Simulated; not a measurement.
Basis-set series for `[CH3][Al]([Cl])[I]`. Total charge 0; spin multiplicity 1. I: def2 effective core potential. The structure was optimised at the PBE0-D4/def2-TZVP level.

| functional | basis | functions | energy (Eh) | HOMO (eV) | LUMO (eV) |
| --- | --- | --- | --- | --- | --- |
| PBE0-D4 | def2-SVP | 91 | -1039.83936 | -7.75 | -1.15 |
| PBE0-D4 | def2-QZVPP | 369 | -1040.16131 | -7.83 | -1.23 |
| ωB97M-V | def2-SVP | 91 | -1040.05565 | -9.83 | 0.58 |
| ωB97M-V | def2-QZVPP | 369 | -1040.37783 | -9.95 | 0.37 |

Question: Give the rows for def2-TZVPP. (Best estimate.)

Answer: the program gave:
| functional | basis | functions | energy (Eh) | HOMO (eV) | LUMO (eV) |
| --- | --- | --- | --- | --- | --- |
| PBE0-D4 | def2-TZVPP | 207 | -1040.13702 | -7.82 | -1.20 |
| ωB97M-V | def2-TZVPP | 207 | -1040.35451 | -9.94 | 0.47 |

Positive LUMOs are unbound and depend on the basis.

Wall times of runs on this molecule (7 atoms): PBE0-D4/def2-SVP single point, 1.9 s; B97M-V/def2-TZVPP single point, 8 s; wB97M-V/def2-TZVPP single point, 14 s; PBE0-D4/def2-TZVP vibrational analysis, 2.1 min. They ran on 2 threads (processor not recorded). The program was a development build.
